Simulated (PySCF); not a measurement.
Compound: C6H9GaO2.
Numbering: `[CH:1]1=[CH:2][O:3][Ga@@H-:4]([CH:5]2[CH2:6][CH2:7]2)[O+:8]=[CH:9]1` (hydrogens: H10 on C1; H11 on C2; H12 on Ga4; H13 on C5; H14, H15 on C6; H16, H17 on C7; H18 on C9)

Computed with PySCF at PBE0/pcSseg-1, non-relativistic, on one gas-phase PBE0-D3(BJ)/def2-SVP geometry that isn't relaxed in the solvent. The solvent is an IEF-PCM continuum (cavity from Bondi-type radii × 1.2). Only the electrostatic response of the medium enters. Spin–orbit coupling is left out although an atom past zinc is present.

Gas phase at PBE0/pcSseg-1: HOMO -7.08 eV, LUMO -2.03 eV, dipole 2.62 D.

**Question.** What does the continuum do to the energy, the frontier levels and the dipole at PBE0/pcSseg-1 in cyclohexane and acetonitrile?

**Answer.** 
| solvent | ε | E(solvent) − E(gas) (kcal/mol) | polarisation term (kcal/mol) | distortion of the solute (kcal/mol) | HOMO (eV) | LUMO (eV) | dipole (D) |
| --- | --- | --- | --- | --- | --- | --- | --- |
| cyclohexane | 2.017 | -1.88 | -1.98 | 0.10 | -7.04 | -1.93 | 2.93 |
| acetonitrile | 35.69 | -4.84 | -5.53 | 0.69 | -7.02 | -1.83 | 3.44 |

The polarisation term is half the interaction of the solute with the surface charges that it induces; the rest is the cost of distorting the solute's density. The sum is the electrostatic part of solvation alone. From cyclohexane to acetonitrile the lowering changes by a factor 2.57, Onsager's factor (ε − 1)/(2ε + 1) by 2.37 and ε itself by 17.7.

**Question.** Which radius a makes the point-dipole formula ΔE = −[(ε − 1)/(2ε + 1)]·μ²/a³ give the value in acetonitrile, with the gas-phase dipole?

**Answer.** μ = 1.029 au and |ΔE| = 0.00771 Eh give a = 2.14 Å; the farthest nucleus lies 3.49 Å from the centroid of the nuclei, so such a sphere wouldn't even hold the nuclei. The formula assumes a rigid point dipole at the centre of a sphere.

**Question.** Which Hirshfeld charges (PBE0/pcSseg-1) respond most in acetonitrile (means over atoms taken as equivalent)?

**Answer.** 
```
atoms                environment  gas (e)  solvent (e)  change
   O3  oxygen bonded to C and Ga   -0.196       -0.213  -0.017
  H12        hydrogen on gallium   -0.135       -0.149  -0.014
   O8  oxygen bonded to C and Ga   -0.190       -0.203  -0.013
  H18         hydrogen on carbon   +0.060       +0.072  +0.012
  H11           vinylic hydrogen   +0.060       +0.072  +0.012
  H10           vinylic hydrogen   +0.048       +0.059  +0.011
```

**Question.** Which Mayer bond orders change most in acetonitrile?

**Answer.** 
```json
{"bond": "C2–O3", "length (Å)": "1.261", "gas": "1.445", "solvent": "1.412", "change": "-0.033"}
{"bond": "O8–C9", "length (Å)": "1.264", "gas": "1.434", "solvent": "1.406", "change": "-0.028"}
{"bond": "C1–C2", "length (Å)": "1.400", "gas": "1.361", "solvent": "1.375", "change": "+0.014"}
{"bond": "Ga4–H12", "length (Å)": "1.560", "gas": "0.916", "solvent": "0.902", "change": "-0.014"}
{"bond": "C9–C1", "length (Å)": "1.398", "gas": "1.378", "solvent": "1.387", "change": "+0.009"}
{"bond": "O3–Ga4", "length (Å)": "1.974", "gas": "0.396", "solvent": "0.405", "change": "+0.009"}
{"bond": "Ga4–O8", "length (Å)": "1.972", "gas": "0.381", "solvent": "0.390", "change": "+0.009"}
{"bond": "C2–H11", "length (Å)": "1.106", "gas": "0.962", "solvent": "0.957", "change": "-0.005"}
```

**Question.** How do the nuclear quadrupole coupling constants eQVzz/h respond in acetonitrile?

**Answer.** 
```tsv
nucleus	Q (barn)	gas (MHz)	solvent (MHz)	η gas	η solvent
17O at O3	-0.0256	7.74	7.50	0.72	0.79
69Ga at Ga4	0.171	-103.97	-100.73	0.64	0.65
17O at O8	-0.0256	7.63	7.42	0.77	0.82
```

Conformer computed: `[CH:1]1=[CH:2][O:3][Ga@@H-:4]([CH:5]2[CH2:6][CH2:7]2)[O+:8]=[CH:9]1`: O3–Ga4–C5–C6 47°.

Run times: 3 timed runs behind this (PBE0/pcSseg-1 NMR shielding; inputs of 18 atoms) needed 45 to 49 s of wall time each, on one thread of Arm Neoverse V1. The hosts were shared with other jobs, which can slow a run.
